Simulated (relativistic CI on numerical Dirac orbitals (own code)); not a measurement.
A reference radial Dirac CI calculation of Po²⁺ gave the lowest total energy -22184.43080 Ha in 24 SCF steps, from this input:

```
atom Po  Z=84  charge=2  electrons=82
nucleus A=209  rms_radius_fm=5.5628
hamiltonian dirac-coulomb  breit=on  qed=on  c_scale=1
orbitals kli  potential=per-configuration
slater_scale 1
correlation none
mixing on
grid step=0.0125 r_max=86.5
scf mixing=0.4 start=green max_iterations=150 tolerance=2e-08 node_fill=0.05
configurations
  [Xe] 4f14 5d10 6s2 6p2
  [Xe] 4f14 5d10 6s 6p3
end
```

One setting was then changed (and the iteration limit cut to 98), and the output read:

```
error: configuration [Xe] 4f14 5d10 6s2 6p2 has 82 electrons, the ion has 80
end: refused
```

Task: Which setting was changed?
A. charge
B. nuclear radius
C. speed of light
D. Breit term

Result: A. The charge 4. This setting is bad on purpose; its numbers may not be properties of the ion.
